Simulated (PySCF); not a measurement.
**CH4ClFGeO2**

The system: CH4ClFGeO2, a small molecule; neutral, singlet. The structure, one conformer, was relaxed in the gas phase by PBE0-D3(BJ)/def2-SVP. No frequency run checks that it is a minimum.

SMILES: OC(F)(Cl)[O][GeH3]

Coordinates in Å:
```
C1      1.111   -0.319    0.133
O2      0.081   -0.858   -0.495
Ge3    -1.547   -0.032   -0.490
O4      0.734    0.237    1.315
F5      2.061   -1.248    0.318
Cl6     1.923    0.994   -0.893
H7     -2.230   -0.340    0.846
H8     -1.303    1.464   -0.710
H9     -2.240   -0.712   -1.673
H10     1.452    0.789    1.650
```

Shieldings: GIAO PBE0/pcSseg-2. Shifts are against computed references at the same level: C TMS (σ 184.1 ppm), H TMS (σ 31.24 ppm). Core levels by delta-SCF with SCAN, pcX-2 on the ionised atom and pcseg-1 elsewhere, spin-free X2C (2p3/2 is the spin-free 2p value less a third of a first-order spin-orbit splitting); from the vacuum level, for chosen atoms.

Question: Give the NMR and core-level values of the distinct atoms.

Answer: 
```tsv
atoms	bonded to	σ (ppm)	δ (ppm)	core level (eV)
C1	1 Cl + 1 F + 2 O	47.3	136.8	1s 297.67
O2	1 C + 1 Ge	201.2	-	1s 538.96
Ge3	1 O + 3 H	1418.2	-	-
O4	1 C + 1 H	157.1	-	1s 540.30
F5	1 C	187.4	-	1s 693.30
Cl6	1 C	543.5	-	2p3/2 205.79
H7 H8 H9	1 Ge	26.01	5.23	-
H10	1 O	27.52	3.72	-
```

Values are those of this one static structure, with the three H of a rotating XH3 group averaged; atoms that internal rotation interchanges would show their mean in an NMR spectrum.

Question: Which of O2, O4 holds its core electrons tightest, and by how much against the loosest?

Answer: O4 (bonded to 1 C + 1 H), by 1.34 eV over O2 (bonded to 1 C + 1 Ge).

Question: By CAM-B3LYP/def2-SVPD (TDDFT singlets, Tamm-Dancoff triplets, ionisation by delta-SCF), where does absorption start, and what does vertical ionisation take?

Answer: The first singlet with intensity lies at 7.17 eV (f 0.007); what lies below it is dark. The lowest singlet lies at 7.13 eV (f 0.001), the strongest of the first 6 at 8.22 eV (f 0.047), the lowest triplet at 6.44 eV; vertical ionisation takes 11.20 eV.

Shieldings and excitations lack spin-orbit coupling, which matters at and next to atoms heavier than Zn.

Timing: 3 timed runs behind this (inputs of 10 atoms) took 20 s to 2.1 min of wall time each, on one thread of Intel Xeon 6975P-C. Of these: PBE0/pcSseg-2 NMR shielding, 43 s; TDDFT CAM-B3LYP/def2-SVPD, 2.1 min. Each time covers all that its run computed. The hosts were shared with other jobs, which can slow a run.
